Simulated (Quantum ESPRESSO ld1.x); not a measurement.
Excited configurations of the nobelium ion No2+: one electron is placed in a higher orbital outside [Rn] 5f13. The ground configuration is [Rn] 5f14. Method: scalar-relativistic Kohn-Sham, LDA (Slater exchange, VWN5 correlation), spin-polarised, spherical densities, point nucleus; open shells are filled with parallel spins first; computed with ld1.x of Quantum ESPRESSO 7.5. Excitation = E - E(ground); binding = E(ion) - E, where the ion is the core of charge +3; n* = 3/sqrt(2 binding) in atomic units, and the quantum defect is n - n*.

outer orbital,excitation (eV),binding (eV),n*,quantum defect,eigenvalue (eV),<r> (bohr)
6d,9.332,19.518,2.505,3.495,-15.200,2.460
6f,20.862,7.988,3.915,2.085,-6.437,5.673
7s,6.694,22.156,2.351,4.649,-18.804,2.985
7p,13.495,15.354,2.824,4.176,-12.986,3.908
7d,19.380,9.469,3.596,3.404,-7.976,5.782
7f,23.585,5.265,4.823,2.177,-4.413,9.895

The Delta-SCF ionisation energy is 28.850 eV (NIST Atomic Spectra Database: 25.8 eV, semi-empirical). Self-interaction in the functional shifts the binding energies and quantum defects, so they are the method's values and not measured ones. Open shells are spherical and high-spin; term and fine-structure splittings are not resolved. Spin-orbit splitting is averaged out at the scalar-relativistic level.

Beside tabulated values, note that scalar-relativistic runs lack spin-orbit coupling.

Cost: 8 timed runs behind this needed 0.94 to 1.1 s of wall time each (median 0.99 s), on one thread (processor not recorded).
